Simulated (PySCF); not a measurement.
From one molecule to another.

First species: C3H7Ga.
SMILES: `C=[C](C)[GaH2]`

Second species: C₇H₁₁NS.
SMILES with atom numbers: `[CH2:1]=[CH:2][C:3](=[CH2:4])[CH2:5][NH:6][C:7]([CH3:8])=[S:9]` (hydrogens: H10, H11 on C1; H12 on C2; H13, H14 on C4; H15, H16 on C5; H17 on N6; H18, H19, H20 on C8)

Levels: PBE0/def2-SVPD for dipole moment, HOMO energy, LUMO energy, HOMO–LUMO gap, static isotropic polarisability and electronic spatial extent ⟨r²⟩ about the centre of nuclear charge; TDDFT PBE0/def2-SVPD for lowest singlet excitation; TDA PBE0/def2-SVPD for lowest triplet excitation (Tamm–Dancoff); ΔSCF PBE0/def2-SVPD for vertical ionisation energy; PBE0-D3(BJ)/def2-SVP for rotational constant A and rotational constant C. Geometries: PBE0-D3(BJ)/def2-SVP. Each species is one conformer at its optimised geometry, gas phase, non-relativistic unless stated; the electronic structure was computed with PySCF and density fitting.

Dipoles, sizes and rotational constants follow the conformer. The torsions of the flexible species, by atom-mapped SMILES:
- `[CH2:1]=[CH:2][C:3](=[CH2:4])[CH2:5][NH:6][C:7]([CH3:8])=[S:9]`: C1–C2–C3–C4 175°, C2–C3–C5–N6 -67°, C3–C5–N6–C7 129°, C5–N6–C7–C8 -178°

```csv
property,column X,column Y
dipole moment,0.82 D,4.41 D
HOMO energy,-7.63 eV,-6.08 eV
LUMO energy,-1.66 eV,-1.27 eV
HOMO–LUMO gap,5.97 eV,4.81 eV
lowest singlet excitation,4.66 eV,3.44 eV
lowest triplet excitation (Tamm–Dancoff),3.74 eV,3.07 eV
static isotropic polarisability,69.0 au,121.4 au
vertical ionisation energy,9.64 eV,7.94 eV
electronic spatial extent ⟨r²⟩ about the centre of nuclear charge,566 bohr²,1691 bohr²
rotational constant A,8.950 GHz,2.237 GHz
rotational constant C,2.220 GHz,0.743 GHz
```

**Question.** Which column belongs to which species?

**Answer.** Column X is the first species and column Y the second. The first has 11 atoms and 56 electrons, the second 20 and 76.

**Question.** How does each property change from the first species to the second?

**Answer.** dipole moment +3.59 D; HOMO energy +1.55 eV; LUMO energy +0.39 eV; HOMO–LUMO gap -1.16 eV; lowest singlet excitation -1.22 eV; lowest triplet excitation (Tamm–Dancoff) -0.67 eV; static isotropic polarisability +52.4 au; vertical ionisation energy -1.70 eV; electronic spatial extent ⟨r²⟩ about the centre of nuclear charge +1125 bohr²; rotational constant A -6.713 GHz; rotational constant C -1.477 GHz.

On the first: The ΔSCF ionisation energy exceeds −ε(HOMO) by 2.01 eV with PBE0. The polarisability is 10.22 Å³ as a volume (1 au = 0.148185 Å³), or 1.23 au for each of the 56 electrons. The calculation is non-relativistic and has no spin–orbit coupling, an omission that weighs most on gallium.

On the second: The principal polarisabilities are 98.7, 105.1 and 160.5 au; their mean is the isotropic value. The 10 singlets span 3.44 to 6.36 eV, and their oscillator strengths add up to 0.81.

Wall-clock times with 11 to 20 atoms in the input: PBE0-D3(BJ)/def2-SVP geometry optimisation (2 runs), 41 s to 2.5 min each; TDDFT PBE0/def2-SVPD (2 runs), 81 s to 8.1 min each. They ran on one thread (processor not recorded). The times give a sense of scale, and aren't a controlled comparison.
